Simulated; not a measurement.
Ra58+, 30 electrons, occupied as [Ar] 3d10 4s2. Method: Dirac Kohn-Sham, PBE, spin-unpolarised, spherical densities, finite nucleus; Fermi nuclear charge, rms radius 5.7211 fm; computed with a radial shooting solver on a logarithmic mesh with Libxc functionals.

Radial electron density D(r) = 4 pi r^2 rho(r):

```
   r/bohr * D(r) (the largest magnitude, 164, reaches the edge; | marks zero)
 0.002097 |               *
 0.002365 |                 *
 0.002666 |                    *
 0.003006 |                      *
 0.003389 |                         *
 0.003791 |                            *
 0.004274 |                               *
 0.004819 |                                  *
 0.005434 |                                     *
 0.006127 |                                       *
 0.006908 |                                         *
 0.007788 |                                           *
 0.008711 |                                           *
 0.009822 |                                            *
  0.01107 |                                           *
  0.01249 |                                          *
  0.01408 |                                        *
  0.01587 |                                       *
  0.01775 |                                      *
  0.02002 |                                      *
  0.02257 |                                      *
  0.02545 |                                        *
  0.02869 |                                            *
  0.03235 |                                                *
  0.03618 |                                                   *
   0.0408 |                                                     *
    0.046 |                                                      *
  0.05186 |                                                    *
  0.05848 |                                                 *
  0.06593 |                                             *
  0.07375 |                                         *
  0.08315 |                                        *
  0.09375 |                                         *
   0.1057 |                                            *
   0.1192 |                                               *
   0.1344 |                                              *
   0.1515 |                                          *
   0.1695 |                                   *
   0.1911 |                          *
   0.2154 |                 *
   0.2429 |           *
   0.2739 |       *
   0.3088 |    *
   0.3454 |  *
   0.3894 | *
   0.4391 |*
    0.495 *
   0.5582 *
   0.6293 *
   0.7039 *
   0.7936 *
   0.8948 *
```

D(r) has 3 maxima, at r = 0.00944, 0.0446, 0.126 bohr, and minima at 0.0195, 0.0831 bohr, inside which lie 2.07, 11.05 electrons.

Timing: the run behind this took 0.12 s of wall time on one thread (processor not recorded).
